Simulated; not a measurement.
The numbers below are computed, except where a source is named.
Rn80+, 6 electrons, occupied as [He] 2s2 2p2 (the NIST ground configuration).

Level of theory: Dirac Kohn-Sham, PBE, spin-unpolarised, spherical densities, finite nucleus; open shells fill j = l - 1/2 first; Fermi nuclear charge, rms radius 5.6915 fm (a radial shooting solver on a logarithmic mesh with Libxc functionals).

Energy parts (Ry):
| part | energy |
|---|---|
| total | -24492.5046 |
| kinetic | 31792.9404 |
| electron-nucleus | -56959.0510 |
| Hartree | 902.2905 |
| exchange-correlation | -228.6845 |

Orbitals (lengths in bohr, moments of r in powers of bohr; r(90%) holds 90 % of the orbital's charge):
\begin{tabular}{lrrr}
orbital & occ. & eigenvalue (Ry) & r(90%) \\ \hline
1s1/2 & 2 & -7949.414 & 0.0276 \\
2s1/2 & 2 & -1952.669 & 0.0952 \\
2p1/2 & 2 & -1924.874 & 0.0824 \\
2p3/2 & 0 & -1706.365 & 0.0937 \\
\end{tabular}

The highest occupied level is 2p1/2 at -26189 eV. The density falls to 0.001 e/bohr^3 at r = 0.25 bohr. Summed over all electrons, <r^2> = 0.01553 bohr^2, which gives a Langevin (diamagnetic) susceptibility term of -0.0123 x 10^-6 cm^3/mol.

The run behind this took 0.05 s of wall time on one thread (processor not recorded).
